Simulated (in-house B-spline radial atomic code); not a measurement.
Spin-orbit splittings of orbital energies (j = l + 1/2 less j = l - 1/2) and ratios of mean radii (lower j over upper j) along the 15-electron series, configuration [Ne] 3s2 3p3. Computed with a B-spline radial code for spherical atoms: Dirac-Hartree-Fock, average of the configuration, finite nuclei.

```tsv
ion	Z	splitting of 3p (eV)	radius ratio of 3p	splitting of 2p (eV)	radius ratio of 2p
Ir62+	77	438.85	0.93292	1670.14	0.88191
Pt63+	78	466.99	0.93088	1773.87	0.87841
Au64+	79	?	?	?	?
Hg65+	80	527.83	0.92664	1997.64	0.87122
Tl66+	81	560.67	0.92446	2118.19	0.86751
Pb67+	82	595.21	0.92223	2244.87	0.86372
Bi68+	83	?	?	?	?
Po69+	84	669.75	0.91761	2517.74	0.85593
```

**Question.** Fill in the row of Au64+.

**Answer.** splitting of 3p (eV): 496.63; radius ratio of 3p: 0.92878; splitting of 2p (eV): 1882.95; radius ratio of 2p: 0.87485.

**Question.** Fill in the row of Bi68+.

**Answer.** splitting of 3p (eV): 631.54; radius ratio of 3p: 0.91994; splitting of 2p (eV): 2377.96; radius ratio of 2p: 0.85987.

**Question.** With what power of Z does the column «splitting of 2p (eV)» change over this range?

**Answer.** A fit of the logarithm of its size against log Z from Z = 77 to 84 has slope 4.72. An unscreened hydrogenic electron would give 4 at low Z; screening and relativity both raise the apparent power.

Cost: 8 timed runs behind this took 0.26 to 0.68 s of wall time each (median 0.4 s), on one thread (processor not recorded).
